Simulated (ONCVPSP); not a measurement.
What the settings do to the ONCV potential of uranium

Base potential:

- Element: uranium (U)
- Generator: ONCVPSP 4.0.1
- Type: optimised norm-conserving Vanderbilt (ONCV)
- Functional: PBE
- Relativity: fully relativistic
- Frozen core: [Xe] 4f14
- Valence charge: 24
- Reference configuration: 5d10 5f3 6s2 6p6 6d1 7s2
- Partial waves: 6s+7s: rc 2.85 bohr, ncon 4, nbas 7, qcut 5.1 1/bohr, 2 projectors; 6p: rc 2.55 bohr, ncon 3, nbas 7, qcut 4.6 1/bohr, 2 projectors, debl 3.1 Ha; 5d+6d: rc 1.20 bohr, ncon 4, nbas 9, qcut 10.9 1/bohr, 2 projectors; 5f: rc 1.65 bohr, ncon 5, nbas 10, qcut 8.4 1/bohr, 1 projector
- Local potential: polynomial inside 1.00 bohr (lpopt 5, dvloc0 4 Ha)
- Core correction: none

Open shells are filled in proportion to 2j + 1.

All-electron outer shells of the reference configuration (PBE, scalar-relativistic, ld1.x):

```
shell  level (eV)  outermost node (bohr)  outermost maximum (bohr)
   5p     -207.22                   0.41                      0.71
   5d      -98.98                   0.43                      0.80
   6s      -47.86                   0.78                      1.35
   6p      -23.24                   0.89                      1.61
   7s       -4.23                   1.75                      3.50
   5f       -3.34                   0.44                      1.05
   6d       -2.33                   1.07                      2.41
```

Cutoffs, loose and tight: the cutoffs (Ha) at which the residual kinetic energy of the hardest occupied pseudo-wave falls to 1 and 0.1 mHa per electron. They do not see the model core or the augmentation charge, which bear on the density cutoff. Test errors are all-electron minus pseudo excitation energies from the reference, over the configurations 5d10 5f3 6s2 6p6 6d1 7s1; 5d10 5f3 6s2 6p6 6d1 7s0; 5d10 5f3 6s2 6p6 6d0 7s0; 5d10 5f3 6s2 6p6 6d1 7s1 7p1. A dash means not determined; rows that change the core or the reference have their own tests. The largest error is taken over the tests solved by every variant that gives reliable tests at all: 5d10 5f3 6s2 6p6 6d1 7s0; 5d10 5f3 6s2 6p6 6d1 7s1; 5d10 5f3 6s2 6p6 6d1 7s1 7p1.

A true bound ghost makes a file unfit for plane-wave use even where its test errors are small: the radial tests pick states by their node count and pass the ghost by.

| change | outcome | cutoff, loose | cutoff, tight | bound ghosts | GHOST(+) flags above zero | largest test error (meV) |
| --- | --- | --- | --- | --- | --- | --- |
| base | generated | 45 Ha | 137 Ha | s, p3/2, p1/2 | f7/2 | +1.9 |
| all radii scaled by about 0.90 (s 2.56, p 2.28, d 1.08, f 1.48 bohr); local potential polynomial inside 0.90 bohr (lpopt 5, dvloc0 4 Ha) | generated | 100 Ha | 183 Ha | s, p3/2, p1/2 | f5/2 | +1.9 |
| f: qcut 7.4 | generated | 130 Ha | 154 Ha | s, p3/2, p1/2 | f7/2, f5/2 | +1.9 |

Task: What comes out with this change to the base: scalar-relativistic?

Result: outcome: generated; cutoff, loose: 44 Ha; cutoff, tight: 137 Ha; bound ghosts: s, p; GHOST(+) flags above zero: f; largest test error (meV): -12.

Task: What comes out with this change to the base: core [Xe] 4f14 5d10, valence charge 14; reference 5f3 6s2 6p6 6d1; waves now 6s: rc 2.35 bohr, ncon 3, nbas 7, qcut 5.3 1/bohr, 2 projectors, debl 1.3 Ha; 6p: rc 1.95 bohr, ncon 3, nbas 8, qcut 3.9 1/bohr, 2 projectors, debl 3.9 Ha; 6d: rc 3.95 bohr, ncon 4, nbas 9, qcut 4.2 1/bohr, 2 projectors, debl 0.5 Ha; 5f: rc 1.35 bohr, ncon 3, nbas 6, qcut 7.3 1/bohr, 2 projectors, debl 1.1 Ha; local potential polynomial inside 1.20 bohr (lpopt 3, dvloc0 0 Ha)?

Result: outcome: generated, projector energies reset by the program; bound ghosts: s; GHOST(+) flags above zero: p3/2, d5/2, p1/2, d3/2; largest test error (meV): +34.

Time and hardware: 5 timed runs behind this took 9.1 to 15 s of wall time each (median 13 s), on one thread (processor not recorded).
